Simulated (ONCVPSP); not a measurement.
# Plane-wave convergence, ONCV potential for Es

```json
{"Element": "einsteinium", "Generator": "ONCVPSP 4.0.1", "Type": "optimised norm-conserving Vanderbilt (ONCV)", "Functional": "LDA (Perdew-Zunger)", "Relativity": "scalar-relativistic", "Frozen core": "[Xe] 4f14 5d10", "Valence charge": "21", "Reference configuration": "5f11 6s2 6p6 7s2", "Partial waves": "6s+7s: rc 1.95 bohr, ncon 4, nbas 8, qcut 6.4 1/bohr, 2 projectors; 6p: rc 1.70 bohr, ncon 4, nbas 9, qcut 4.2 1/bohr, 2 projectors, debl 1.3 Ha; d scattering state at 0.02 Ha: rc 2.05 bohr, ncon 4, nbas 9, qcut 5.6 1/bohr, 1 projector; 5f: rc 1.10 bohr, ncon 4, nbas 8, qcut 11.2 1/bohr, 3 projectors, debl 1.2 Ha", "Local potential": "polynomial inside 1.00 bohr (lpopt 4, dvloc0 4 Ha)", "Core correction": "Teter function, fcfact 5.25, rcfact 1.55"}
```

In the d channel the program set the typed energies aside and used 0.050 Ha.

Question: For each optimised wave give the share of its norm inside rc, the residual kinetic energy above qcut (Ha) and the cutoffs (Ha) for errors of 10, 1, 0.1 and 0.01 mHa per electron.

Answer:

```json
{"wave": "6s", "norm inside rc": "0.938", "residual KE": "3.7e-06", "10 mHa": "11.7", "1 mHa": "15.0", "0.1 mHa": "17.4", "0.01 mHa": "19.9"}
{"wave": "7s", "norm inside rc": "0.049", "residual KE": "2.5e-06", "10 mHa": "8.8", "1 mHa": "13.3", "0.1 mHa": "16.5", "0.01 mHa": "19.2"}
{"wave": "6p", "norm inside rc": "0.599", "residual KE": "8.9e-03", "10 mHa": "8.2", "1 mHa": "72.5", "0.1 mHa": "94.6", "0.01 mHa": "122.8"}
{"wave": "p projector 2", "norm inside rc": "0.109", "residual KE": "4.2e-03", "10 mHa": "4.7", "1 mHa": "17.2", "0.1 mHa": "60.2", "0.01 mHa": "119.7"}
{"wave": "d projector 1", "norm inside rc": "0.326", "residual KE": "1.0e-05", "10 mHa": "4.6", "1 mHa": "6.3", "0.1 mHa": "12.0", "0.01 mHa": "16.3"}
{"wave": "5f", "norm inside rc": "0.553", "residual KE": "2.8e-03", "10 mHa": "56.3", "1 mHa": "94.5", "0.1 mHa": "215.0", "0.01 mHa": "275.6"}
{"wave": "f projector 2", "norm inside rc": "0.066", "residual KE": "5.7e-04", "10 mHa": "48.3", "1 mHa": "60.3", "0.1 mHa": "91.3", "0.01 mHa": "205.0"}
{"wave": "f projector 3", "norm inside rc": "0.052", "residual KE": "8.8e-04", "10 mHa": "50.1", "1 mHa": "62.5", "0.1 mHa": "94.5", "0.01 mHa": "209.7"}
```

The occupied waves need 95 Ha and 215 Ha for 1 and 0.1 mHa. Note: ghosts flagged at negative energy: s at -40.6 eV, f at -74.2 eV; GHOST(+) flagged for d at 50.9 eV, p at 106.3 eV. A true bound ghost makes a file unfit for plane-wave use.

Run time: the ONCVPSP run behind this needed 6.1 s (wall time) on one thread (processor not recorded).
